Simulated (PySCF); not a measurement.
## Identify the compound

An unknown has the formula C5H6O2. Its calculated NMR data are:

1H NMR (600 MHz, computed): δ 7.69 (m, 1H), 7.52 (m, 1H), 6.61 (m, 1H), 4.84 (s, 2H), 0.22 (br s, 1H).

13C{1H} NMR (computed): δ 147.9, 147.1, 133.7, 117.3, 61.1.

- geometry from GFN2-xTB
- shielding tensors at PBE0/pcSseg-1 (GIAO)
- program: PySCF
- averaged over atoms made equivalent by symmetry, fast rotation or ring inversion, in vacuum, relativity neglected, a single conformation

Referencing at the same level of theory: 1H and 13C against TMS.

Question: Which candidate is it?
A. COc1ccoc1
B. OCc1ccoc1
C. C[C@@H]1C=C1OC=O
D. COc1ccco1

Answer: B. 

Rings plus π bonds: 3 (1 ring in the answer). 5 carbon signals for 5 carbons: no two carbons are equivalent. Carbon types of the structure: 1 × C, 3 × CH, 1 × CH2, leaving 1 H on heteroatoms. δC 147.9, 147.1: aromatic CH next to the ring oxygen. δC 133.7: substituted aromatic carbon. δC 117.3: aromatic CH. δC 61.1: sp3 CH2 bonded to O, on an aromatic ring; pulled downfield by the heteroatom. δH 0.22: hydrogen on an alcohol oxygen; exchangeable; this is the value without hydrogen bonding to other molecules.

The others: COc1ccoc1 has carbons computed at 159.6, 146.6, 125.2, 110.8, 58.4, with a different DEPT pattern; COc1ccco1 has carbons computed at 168.1, 135.1, 119.4, 88.2, 56.1, with a different DEPT pattern; C[C@@H]1C=C1OC=O has carbons computed at 162.2, 147.6, 96.4, 25.3, 24.6, with a different DEPT pattern.

Exchangeable OH/NH protons stand at their gas-phase positions; hydrogen bonding in a real sample shifts them, mostly to higher δ. Shifts are as computed. Against solution values, carbons near 30 ppm lie about +3 ppm off and those near 130 ppm about +5 ppm. Of 1211 compounds with measured shifts, 218 miss one by over three times the rms of a fit or turn the order of signals round; such compounds aren't used in these exercises. Multiplicities follow the n + 1 count of equivalent neighbours, as no J values were calculated; m marks all less simple cases, F and P coupling included.

Cost: 4 timed runs behind this (PBE0/pcSseg-1 NMR shielding; inputs of 13 atoms) needed 9.2 to 21 s of wall time each, on one thread of Arm Neoverse V1 (where recorded). Some hosts were shared with other jobs.
